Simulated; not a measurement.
C$_{8}$H$_{9}$, charge +1, singlet, geometry from GFN2-xTB (a state made from the parent by changing its charge). Base run: the program with BLYP/6-31G.

The program was given this input:
Input:
```yaml
crystal:
  periodic: [false, false, false]
  atoms:
    - {symbol: C, position_ang: [2.96630192, -0.18239839, 0.33901640]}
    - {symbol: C, position_ang: [1.49909473, -0.08997287, 0.20555218]}
    - {symbol: C, position_ang: [0.80282385, -0.16414967, -1.04308703]}
    - {symbol: C, position_ang: [-0.56080538, -0.07822038, -1.19432496]}
    - {symbol: C, position_ang: [-1.41522483, 0.09389065, -0.11122668]}
    - {symbol: C, position_ang: [-2.89284472, 0.19129128, -0.19272199]}
    - {symbol: C, position_ang: [-0.79570336, 0.17616973, 1.16783160]}
    - {symbol: C, position_ang: [0.51513597, 0.07047083, 1.08054290]}
    - {symbol: H, position_ang: [3.44044816, -0.34368133, -0.62432646]}
    - {symbol: H, position_ang: [3.22738865, -1.00467227, 1.00501912]}
    - {symbol: H, position_ang: [3.35699440, 0.73691049, 0.77566619]}
    - {symbol: H, position_ang: [1.45174738, -0.29773502, -1.89824231]}
    - {symbol: H, position_ang: [-0.97660257, -0.14730650, -2.18924576]}
    - {symbol: H, position_ang: [-3.24831838, 1.12135221, 0.24874864]}
    - {symbol: H, position_ang: [-3.36535639, -0.63045357, 0.34467698]}
    - {symbol: H, position_ang: [-3.21426591, 0.15506552, -1.23038710]}
    - {symbol: H, position_ang: [-1.38470460, 0.30803328, 2.05859603]}
basis:
  gaussian:
    orbitals: 6-31G
hamiltonian:
  xc: blyp
total_charge: 1
```

Variants of this job, named by their change:

```tsv
change	ΔE vs base (kcal/mol)
base	0.000
final_grid = 4, 8, 17	0.177
final_grid = 6, 12, 29	0.007
fitting.mean_field = def2-universal-JKFIT	-0.070
point_charge = charge:-1.0 position_ang:3.2242, 5.6444, -0.9347	-48.32
lower_state_search = full	0.000
point_charge = charge:0.5 position_ang:5.3463, 3.3696, -1.7864	25.36
lower_state_search = off	0.000
final_grid = 10, 20, 41	0.000
final_grid = 14, 28, 59	-0.001
forces = on	0.000
```
